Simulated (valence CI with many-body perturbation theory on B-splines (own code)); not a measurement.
The numbers below are computed, except where a source is named.
# Mt70+: what the settings do

Method: valence CI with perturbative core correlation (CI+MBPT): three valence electrons over a frozen Dirac-Fock core [Kr], radial functions for each j: 6 s, 6 p, 5 d, 5 f, 1 g, with the one-electron correlation potential Σ1, the two-electron term Σ2, the three-electron term Σ3, Breit, model QED; selected CI, second order for the rest, scaled by the run's own slope (own B-spline code, finite nucleus).

The last digits are not significant, and no measured levels were compared; by estimate large intervals hold to a few tenths of a per cent, small ones and those within an open d or f shell to about a per cent. The list stops below the first excitations out of the core. Only levels of the ground parity were solved; by the run's estimate the other parity begins above the list, which can be wrong where configurations are misplaced.

The reference run has the lowest level (4d3/2^3) J=3/2 and an ionisation energy of 5257.46 eV. Its largest variational space holds 2166 state functions.

Levels are named by their leading jj configuration (3d3/2^4 stands for four electrons in 3d with j = 3/2), which in mixed levels can hold well under half, so a name can repeat and another be missing. Letters in brackets count levels of one name in rising energy.

Changed runs:
A. highest l in the core sums 6 → 7
B. box radius (bohr) 2.1032 → 1.16
C. Breit term on → off
D. correlating orbitals by l 3 3 3 3 1 → 0 0 0 0 0 (bad on purpose)

Excitation energies of the reference run in cm⁻¹, and shifts in cm⁻¹:

```
                    Level  Reference       A        B       C      D
(4d3/2^2 4d5/2) J=5/2 [a]    1079470     -12     -0.2  +17186   -828
    (4d3/2^2 4d5/2) J=3/2    1108110     -12     -0.2  +16210   -413
    (4d3/2^2 4d5/2) J=9/2    1134890     -12     +0.4  +21998   -260
    (4d3/2^2 4d5/2) J=7/2    1139330     -12     +0.3  +20339   -220
    (4d3/2^2 4d5/2) J=1/2    1139340     -12        0  +16834   -4.4
(4d3/2^2 4d5/2) J=5/2 [b]    1273650     -11     +1.3  +16506  +1062
   Ionisation energy (eV)    5257.46  -0.026  +0.0015   +6.00  -0.24
```

Time and hardware: 5 timed runs behind this took 14 to 22 s of wall time each (median 21 s), on one thread of Intel Xeon 6975P-C (Granite Rapids). The hosts were shared with other jobs.
